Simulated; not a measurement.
Ideal-gas functions of BFH₄OSi (`BO[SiH2]F`) at 400 K and 1 bar, from a frequency run at PBE0-D4/def2-TZVP.

Molar mass 77.93 g/mol, point group C1 (symmetry number 1), electronic degeneracy 1, moments of inertia 30.47, 138.124, 151.021 u Å². Harmonic wavenumbers (cm⁻¹, unscaled): 57, 190, 235, 341, 702, 736, 771, 888, 951, 974, 1024, 1061, 1230, 1383, 2260, 2287, 2547, 2649.

Use S(trans) = R[1.5 ln M + 2.5 ln T − 1.1517]; rotational temperatures θ = 24.2544 K / I; S(rot) = R[ln(√π/σ · √(T³/θAθBθC)) + 1.5]; for each mode x = 1.438777 ν̃/T, S = R[x/(eˣ − 1) − ln(1 − e⁻ˣ)] and H = RT x/(eˣ − 1); 1 cm⁻¹ = 0.0119627 kJ/mol; R = 8.31446 J/(mol·K).

Task: By hand: the entropy, in J/(mol·K).

Result: Translation 169.3. Rotation: θ = 0.796, 0.1756, 0.1606 K, giving 107.7. Vibration, mode by mode: 21.50, 11.64, 9.96, 7.12, 2.52, 2.29, 2.07, 1.48, 1.24, 1.16, 1.00, 0.90, 0.55, 0.35, 0.02, 0.02, 0.01, 0.01, in all 63.8. Electronic 0.0. Sum 340.8 J/(mol·K).

Task: By hand: H − E and G − E in kJ/mol, counted from the electronic energy.

Result: Zero-point energy ½ × 20286 × 0.0119627 = 121.3; thermal vibration 13.3; translation, rotation and pV give 4 RT = 13.3. H − E = 147.9 kJ/mol, and G − E = 147.9 − 400 × 340.8/1000 = 11.6 kJ/mol.

Vibration gives 19 % of the entropy, 21.5 J/(mol·K) of it from the mode under 150 cm⁻¹: soft modes count most, and the harmonic formula is weakest for them. The sum counts one conformer and one mirror image; others add a mixing term.

Wall-clock times of runs on this molecule (8 atoms): PBE0-D4/def2-TZVP relaxation, 25 s; PBE0-D4/def2-TZVP vibrational analysis, 83 s. They ran on 2 threads of Arm Neoverse V1. The hosts were shared with other jobs. The program was a development build.
